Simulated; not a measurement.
I XIV, configuration [Kr] 4d4. Method: Dirac Kohn-Sham, relativistic LDA (MacDonald-Vosko exchange, VWN5 correlation), spin-unpolarised, spherical densities, finite nucleus; open shells fill j = l - 1/2 first; Fermi nuclear charge, rms radius 4.75 fm; computed with a radial shooting solver on a logarithmic mesh with Libxc functionals.

Unscreened Slater integrals over Kohn-Sham orbitals (hartree). Large and small components are both included. Empty in this configuration: 4d5/2.

F0(4d3/2,4d3/2): 1.1357
F2(4d3/2,4d3/2): 0.58385
F0(4d3/2,4p3/2): 1.1655
F2(4d3/2,4p3/2): 0.60361
G1(4d3/2,4p3/2): 0.76426
G3(4d3/2,4p3/2): 0.48236
F0(4d3/2,4p1/2): 1.1815
G1(4d3/2,4p1/2): 0.77426
F0(4d3/2,4s1/2): 1.1951
G2(4d3/2,4s1/2): 0.59825
F0(4d3/2,4d5/2): 1.1310
F2(4d3/2,4d5/2): 0.58159
G2(4d3/2,4d5/2): 0.58086
G4(4d3/2,4d5/2): 0.39211
F0(4p3/2,4p3/2): 1.1994
F2(4p3/2,4p3/2): 0.63216
F0(4p3/2,4p1/2): 1.2168
G2(4p3/2,4p1/2): 0.63801
F0(4p3/2,4s1/2): 1.2316
G1(4p3/2,4s1/2): 0.83806
F0(4p3/2,4d5/2): 1.1603
F2(4p3/2,4d5/2): 0.60078
G1(4p3/2,4d5/2): 0.76171
G3(4p3/2,4d5/2): 0.48040
F0(4p1/2,4p1/2): 1.2353
F0(4p1/2,4s1/2): 1.2509
G1(4p1/2,4s1/2): 0.85391
F0(4p1/2,4d5/2): 1.1760
G3(4p1/2,4d5/2): 0.48332
F0(4s1/2,4s1/2): 1.2674
F0(4s1/2,4d5/2): 1.1894
G2(4s1/2,4d5/2): 0.59413
F0(4d5/2,4d5/2): 1.1263
F2(4d5/2,4d5/2): 0.57947
F4(4d5/2,4d5/2): 0.39118

Run time: the calculation behind this took 0.11 s on one thread (processor not recorded).
